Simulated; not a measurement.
Species: Tb4+. Configuration: [Kr] 4d10 4f8 5s1 5p6 (not the ground configuration).

All-electron calculation, Dirac Kohn-Sham, Wu-Cohen GGA, spin-unpolarised, spherical densities, finite nucleus; open shells are shared between the two j in proportion to 2j + 1; Fermi nuclear charge, rms radius 5.06 fm. Program: a radial shooting solver on a logarithmic mesh with Libxc functionals.

Energy parts (hartree):
| part | energy |
|---|---|
| total | -11712.3035 |
| kinetic | 12806.9616 |
| electron-nucleus | -28723.9647 |
| Hartree | 4459.3237 |
| exchange-correlation | -254.6240 |

Orbitals (lengths in bohr, moments of r in powers of bohr; <r^-3> diverges for s and p1/2):
\begin{tabular}{lrrrrr}
orbital & occ. & eigenvalue (hartree) & <1/r> & <r^-3> & <r^2> \\ \hline
1s1/2 & 2 & -1905.077 & 73.08 & - & 0.0006318 \\
2s1/2 & 2 & -317.1615 & 17.47 & - & 0.009832 \\
2p1/2 & 2 & -301.5570 & 17.45 & - & 0.007124 \\
2p3/2 & 4 & -274.1184 & 15.35 & 10440 & 0.008354 \\
3s1/2 & 2 & -71.76152 & 6.375 & - & 0.06541 \\
3p1/2 & 2 & -64.96311 & 6.292 & - & 0.06081 \\
3p3/2 & 4 & -59.29995 & 5.759 & 2230 & 0.06782 \\
3d3/2 & 4 & -47.56013 & 5.639 & 376.0 & 0.05395 \\
3d5/2 & 6 & -46.32456 & 5.507 & 332.9 & 0.05591 \\
4s1/2 & 2 & -15.65999 & 2.667 & - & 0.3306 \\
4p1/2 & 2 & -12.99363 & 2.561 & - & 0.3470 \\
4p3/2 & 4 & -11.72766 & 2.378 & 499.3 & 0.3854 \\
4d3/2 & 4 & -7.32848 & 2.161 & 71.70 & 0.4394 \\
4d5/2 & 6 & -7.09895 & 2.116 & 62.55 & 0.4544 \\
5s1/2 & 1 & -3.37720 & 1.044 & - & 1.833 \\
5p1/2 & 2 & -2.61320 & 0.9386 & - & 2.225 \\
5p3/2 & 4 & -2.42216 & 0.8796 & 75.08 & 2.478 \\
4f5/2 & 3.42857 & -1.88051 & 1.608 & 9.287 & 0.8151 \\
4f7/2 & 4.57143 & -1.84847 & 1.590 & 8.956 & 0.8354 \\
5d3/2 & 0 & -1.38013 & 0.6634 & 6.927 & 4.230 \\
5d5/2 & 0 & -1.35823 & 0.6523 & 6.052 & 4.358 \\
6s1/2 & 0 & -1.17819 & 0.4589 & - & 8.883 \\
6p1/2 & 0 & -0.96523 & 0.4082 & - & 11.22 \\
6p3/2 & 0 & -0.92366 & 0.3913 & 16.70 & 12.14 \\
\end{tabular}

The highest occupied level is 4f7/2 at -50.299 eV. The electron density at the nucleus is 6.859e+05 e/bohr^3. The density falls to 0.001 e/bohr^3 at r = 3.09 bohr. Summed over all electrons, <r^2> = 31.33 bohr^2, which gives a Langevin (diamagnetic) susceptibility term of -24.8 x 10^-6 cm^3/mol.

Timing: the calculation behind this took 0.23 s on one thread (processor not recorded).
